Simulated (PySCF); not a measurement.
Gas-phase reaction: 3 GaH(CH₃)₂ + C₆H₆ → 3 GaH₃ + 3 C₄H₆ (cyclic)

Method: PySCF energies plus ideal-gas RRHO corrections (1 bar). † marks an energy on the PBE0/def2-TZVP geometry and frequencies; other levels use their own. CCSD(T) freezes the core. 6-31G* has spherical d functions here. All species are closed-shell singlets. B3LYP is the form with VWN-RPA correlation. Ga: all electrons, no relativistic terms. Methyl groups turn as free rotors in GaH(CH₃)₂. GaH(CH₃)₂, GaH₃: computed as isolated molecules; such fragments, hydroxides, amides, oligomers or adducts are transient or little studied in the gas. CCSD(T) isn't extrapolated to the basis-set limit. The harmonic model lacks anharmonicity and excited electronic states, which grow with temperature; levels with a mode under 35 cm⁻¹ are left out.

ΔH° and ΔS° at 298 K: B3LYP/6-31G* 691 kJ, 213 J/K; BLYP/def2-TZVP† 700 kJ, 213 J/K; CCSD(T)/def2-SVP† 662 kJ, 213 J/K; HF/6-31G* 654 kJ, 217 J/K.

Question: With the heat capacities included, give log10 K (1 bar) at 800, 1000, 1800, 2000, 2500 K from B3LYP/6-31G*, BLYP/def2-TZVP†, CCSD(T)/def2-SVP†, HF/6-31G*.

Answer: 
```json
[
 {"T (K)": "800", "B3LYP/6-31G*": "-34.2", "BLYP/def2-TZVP†": "-34.9", "CCSD(T)/def2-SVP†": "-32.4", "HF/6-31G*": "-31.7"},
 {"T (K)": "1000", "B3LYP/6-31G*": "-25.2", "BLYP/def2-TZVP†": "-25.8", "CCSD(T)/def2-SVP†": "-23.8", "HF/6-31G*": "-23.2"},
 {"T (K)": "1800", "B3LYP/6-31G*": "-9.1", "BLYP/def2-TZVP†": "-9.6", "CCSD(T)/def2-SVP†": "-8.4", "HF/6-31G*": "-8.0"},
 {"T (K)": "2000", "B3LYP/6-31G*": "-7.1", "BLYP/def2-TZVP†": "-7.5", "CCSD(T)/def2-SVP†": "-6.5", "HF/6-31G*": "-6.1"},
 {"T (K)": "2500", "B3LYP/6-31G*": "-3.5", "BLYP/def2-TZVP†": "-3.9", "CCSD(T)/def2-SVP†": "-3.1", "HF/6-31G*": "-2.7"}
]
```
